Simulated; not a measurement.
Species: the tungsten ion W9+. Configuration: [Kr] 4d10 4f12 5s2 5p5 (not the ground configuration). Method: scalar-relativistic Kohn-Sham, PBE, spin-polarised, spherical densities, finite nucleus; open shells are filled with parallel spins first (spin-orbit coupling, left out, can overturn this in heavy ions); Fermi nuclear charge, rms radius 5.3658 fm; computed with a radial shooting solver on a logarithmic mesh with Libxc functionals.

Radial electron density D(r) = 4 pi r^2 rho(r):

r (bohr)   D(r) (e/bohr)    spin D(r)
0.0007777          5.207   -0.0000131
0.000891           6.441   -0.0000156
0.001021           7.945   -0.0000183
0.00117            9.773   -0.0000209
0.00134            11.98   -0.0000233
0.001535           14.63   -0.0000246
0.001759           17.79   -0.0000237
0.002015           21.53   -0.0000190
0.002309           25.91  -0.00000736
0.002645           30.98    0.0000159
0.003006           36.41    0.0000550
0.003444           42.88     0.000126
0.003946           50.02     0.000243
0.004521           57.72     0.000434
0.005179           65.79     0.000738
0.005934           73.96      0.00121
0.006798           81.84      0.00194
0.007788           88.99      0.00304
0.008923           94.89      0.00467
0.01022            99.05      0.00705
0.01171            101.1       0.0104
0.01342            100.9       0.0152
0.01537            98.78       0.0215
0.01761            95.36       0.0298
0.02018            91.87       0.0401
0.02312            89.85       0.0521
0.02649            90.85       0.0649
0.03035            95.91       0.0768
0.03477            105.0       0.0852
0.03983            116.6       0.0870
0.04563            127.8       0.0793
0.05186            134.9       0.0627
0.05942            135.9       0.0382
0.06808            129.6       0.0157
0.07799            118.7       0.0101
0.08936            108.6       0.0395
0.1024             104.7        0.117
0.1173             109.1        0.247
0.1344             118.4        0.418
0.154              124.6        0.622
0.1764             120.1        0.872
0.2021             103.8         1.22
0.2315             82.44         1.73
0.2652             66.78         2.42
0.3039             63.18         3.20
0.3482             68.88         3.84
0.3989             74.66         4.10
0.457              72.56         3.89
0.5236             61.47         3.36
0.5998             46.27         2.80
0.6872             32.74         2.42
0.7873             23.52         2.24
0.8948             18.10         2.11
1.025              13.82         1.86
1.175              9.779         1.42
1.346              5.983        0.908
1.542              3.032        0.470
1.766              1.237        0.193
2.024             0.3952       0.0617
2.318            0.09520       0.0148
2.656            0.01660      0.00252
3.043           0.002009     0.000295
3.486          0.0001609    0.0000224

D(r) has 4 maxima, at r = 0.0124, 0.0566, 0.158, 0.415 bohr, and minima at 0.0239, 0.102, 0.294 bohr, inside which lie 1.90, 11.03, 29.78 electrons.

Run time: the run behind this needed 0.19 s of wall time on one thread (processor not recorded).
